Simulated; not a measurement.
Reactions of `OC[SiH2][TeH]`.

Gas-phase electronic energies from the program, PBE0-D4/def2-TZVP geometries. CCSD(T)/CBS is the MP2 limit (def2-TZVPP, def2-QZVPP) plus CCSD(T) − MP2 in def2-TZVPP, frozen cores. This one scheme is used for every species. Functionals use def2-TZVPP. Elements past krypton have def2 core potentials. For As, Ga, Se, Te outer-core shells are correlated without core-valence functions, which leaves a few kJ/mol of doubt a bond. Scalar relativity is left out up to krypton. Each species was taken in one conformer, which may not be the lowest.

| reaction | B2PLYP (eV) | CCSD(T)/CBS(def2) (eV) |
| --- | --- | --- |
| `OC[SiH2][TeH]` + `[AsH3]` → `OC[AsH2]` + `[SiH3][TeH]` | 0.18 | 0.21 |
| `OC[SiH2][TeH]` + `[CH3][GaH2]` → `C[SiH2][TeH]` + `O[CH2][GaH2]` | 0.00 | 0.01 |
| `OC[SiH2][TeH]` + `CCl` → `ClC[SiH2][TeH]` + CH₃OH | -0.13 | -0.15 |
| `OC[SiH2][TeH]` + `N[SiH3]` → `N[SiH2][SiH2]CO` + H₂Te | 0.70 | 0.73 |
| `OC[SiH2][TeH]` + `BN` → `BN[SiH2]CO` + H₂Te | 0.17 | 0.21 |
| `OC[SiH2][TeH]` + `NC=C=O` → `O=C=CNCO` + `[SiH3][TeH]` | 0.29 | 0.32 |
| `OC[SiH2][TeH]` + CH₄ → `CC[SiH2][TeH]` + H₂O | -0.58 | -0.70 |
| `OC[SiH2][TeH]` + `O=CO` → `O=CO[SiH2]CO` + H₂Te | -0.31 | -0.26 |
| `OC[SiH2][TeH]` + `C#C[SeH]` → `OC[SiH2][SeH]` + `C#C[TeH]` | -0.19 | -0.23 |

Largest T1 diagnostic: 0.016, for `O=CO`.

Wall-clock times of runs on species here (3 to 14 atoms): PBE0-D4/def2-TZVPP single point (25 runs), 0.2 to 3.3 s each; PBE0-D4/def2-TZVP vibrational analysis (18 runs), 0.8 s to 4.2 min each. They ran on 2 to 4 threads of various AMD EPYC, Arm Neoverse and Intel Xeon processors (where recorded). Some hosts were shared with other jobs. The program was a development build.
